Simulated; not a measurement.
Reactions of `O[SiH2][AlH2]`.

Computed with an electronic-structure code on PBE0-D4/def2-TZVP structures; ΔE is electronic, products minus reactants. CBS: MP2 limit from def2 TZ/QZ plus the TZ coupled-cluster correction, frozen cores. This one scheme is used for every species. Double bonds are as drawn, so ΔE can hold a change between cis and trans. DFT in def2-TZVPP. def2 core potentials past Kr. For Te outer-core shells are correlated without core-valence functions, which leaves a few kJ/mol of doubt a bond. One conformer a species, not always the lowest.

```csv
reaction,PBE-D4 (kJ/mol)
`O[SiH2][AlH2]` + HCl → `[AlH2][SiH2]Cl` + H₂O,-22
`O[SiH2][AlH2]` + CH₃NH₂ → `NC[SiH2][AlH2]` + H₂O,79
`O[SiH2][AlH2]` + `F/C=C\S` → `F/C=C/[S][AlH2]` + `O[SiH3]`,-105
`O[SiH2][AlH2]` + `FC[TeH]` → `O[SiH2]C(F)[TeH]` + `[AlH3]`,5
`O[SiH2][AlH2]` + `BC(O)[SiH3]` → `O[SiH2]C(O)[SiH3]` + `[BH2][AlH2]`,59
```

Question: Give the CCSD(T)/CBS values in the same order. (An estimate is asked.)

Answer: Computed: -19, 88, -116, -6, 40 kJ/mol.

Largest T1 diagnostic: 0.013, for `BC(O)[SiH3]`.

Wall times of runs on species here: PBE0-D4/def2-TZVP vibrational analysis (11 runs), 0.8 s to 3.1 min each. They ran on 2 threads of various Arm Neoverse and Intel Xeon processors (where recorded). Some shared hosts; development build.
